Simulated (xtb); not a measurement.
BiI₂ (SMILES [I][Bi+][I]), charge +1, singlet, from a rough starting geometry (GFN-xTB shapes and energies of metal compounds can be far from the true ones).

The xtb input:
```
$ xtb mol.xyz --gfn 2 --chrg 1 --opt vtight --json

# file mol.xyz
3

Bi     0.99914165     0.53551709     0.31823851
I     -0.83240516     1.24469489    -1.43458386
I     -0.20151944    -1.76974030     1.16687305
```

Q: What does this run give for the HOMO-LUMO gap, total energy at the end of the optimisation?

A: 
```json
{
 "HOMO-LUMO gap": "1.54 eV",
 "total_energy_at_the_end_of_the_optimisation": "-9.6409 Eh"
}
```
